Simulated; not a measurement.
input.yaml

```yaml
crystal:
  periodic: [false, false, false]
  atoms:
    - { symbol: Ta, position_ang: [0.0, 0.0, 0.0] }
    - { symbol: O, position_ang: [2.37, 0.0, 0.0] }
    - { symbol: H, position_ang: [2.7071, -0.5308, 0.7903] }
    - { symbol: F, position_ang: [0.0, 0.0, 1.93] }
    - { symbol: F, position_ang: [0.0, 0.0, -1.93] }
    - { symbol: F, position_ang: [-0.965, 1.6714, 0.0] }
    - { symbol: O, position_ang: [-1.01, -1.7493, 0.0] }
    - { symbol: H, position_ang: [-1.6563, -1.7655, 0.776] }
    - { symbol: "N", position_ang: [0.7757, -1.9759, 1.2433] }
    - { symbol: H, position_ang: [0.2944, -2.9105, 1.1069] }
    - { symbol: Si, position_ang: [2.1759, -1.8331, 2.3972] }
    - { symbol: H, position_ang: [2.7731, -3.1492, 2.604] }
    - { symbol: H, position_ang: [3.1763, -0.9275, 1.8398] }
    - { symbol: H, position_ang: [1.703, -1.3079, 3.6747] }
    - { symbol: H, position_ang: [1.9581, -1.1857, 0.7461] }
basis:
  gaussian: { orbitals: def2-SVP }
hamiltonian:
  xc: pbe
relax:
  f_tol: 0.15
  max_steps: 25
  restrain:
    - { distance: [0, 8], at: 3.36, k: 30.0 }
    - { distance: [14, 1], at: 2.21, k: 30.0 }
    - { distance: [0, 1], at: 2.02, k: 30.0 }
    - { distance: [14, 8], at: 1.06, k: 30.0 }
```

Launched with:

```bash
$ dft run input.yaml --threads 4 --pin off --max-ram 5120MiB --backend cpu --events-out ev --progress --plain --runs-dir out
```

Hardware: 4 threads of Arm Neoverse V2, on a shared host.

Q: Roughly how long does this run take, and how much memory?

A: 81 s, with a peak of 0.27 GiB, for 25 ionic steps.
